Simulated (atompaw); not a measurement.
Cutoff test, lanthanum, PAW (atompaw)

atompaw 4.2.0.5 input, output lines left out:

```
La 57
LDA-PW scalarrelativistic loggrid 2001 logderivrange -10 5 376
6 6 5 4 0 0
6 1 0
5 2 1
4 3 0
0 0 0
c
c
c
c
v
v
c
c
c
v
v
c
v
v
v
3
2.90 2.50 2.55 2.00
n
n
n
y
3.1
n
custom polynom gramschmidtortho besselshape
4 0 ultrasoft
2.10
2.90
2.55
2.90
1.00
2.90
1.30
1.30
```

The pseudo-atom Hamiltonian at the reference potential is diagonalised in spherical Bessel functions j_l(qr) that vanish at 20 bohr, with q² up to the cutoff. All-electron valence levels (Ry): 5s -2.8717, 6s -0.2803, 5p -1.6521, 6p -0.1038, 4d -7.6314, 5d -0.2355, 4f -0.3371.

**Question.** How do the lowest levels (Ry) of each channel move with the cutoff, and are there ghosts?

**Answer.**

```tsv
cutoff (Ry)	s #1	s #2	s #3	p #1	p #2	d #1	d #2	d #3	f #1	f #2	Σ f·Δε (mRy)
8	-2.8707	-0.2801	0.0027	-1.6363	-0.1035	-0.2323	0.0414	0.1406	0.0912	0.1913	74091.3
18	-2.8717	-0.2802	0.0027	-1.6519	-0.1037	-0.2354	0.0410	0.1397	0.0911	0.1905	73960.3
35	-2.8717	-0.2803	0.0027	-1.6521	-0.1038	-4.1315	-0.2355	0.0413	0.0897	0.1627	34998.9
55	-2.8717	-0.2803	0.0027	-1.6521	-0.1038	-7.1680	-0.2355	0.0412	-0.2947	0.0918	4633.7
80	-2.8717	-0.2803	0.0027	-1.6521	-0.1038	-7.6019	-0.2355	0.0412	-0.3318	0.0917	294.3
120	-2.8717	-0.2803	0.0027	-1.6521	-0.1038	-7.6250	-0.2355	0.0412	-0.3366	0.0917	63.5
200	-2.8717	-0.2803	0.0027	-1.6521	-0.1038	-7.6310	-0.2355	0.0412	-0.3370	0.0917	3.7
350	-2.8717	-0.2803	0.0027	-1.6521	-0.1038	-7.6313	-0.2355	0.0412	-0.3371	0.0917	0.1
400	-2.8717	-0.2803	0.0027	-1.6521	-0.1038	-7.6313	-0.2355	0.0412	-0.3371	0.0917	0.0
```

Result: no extra level below or beside the all-electron valence levels (s, p, d, f tested); 10 mRy is reached at 160 Ry and 1 mRy at 260 Ry.

The atompaw run behind this took 8.5 s on one thread (processor not recorded).
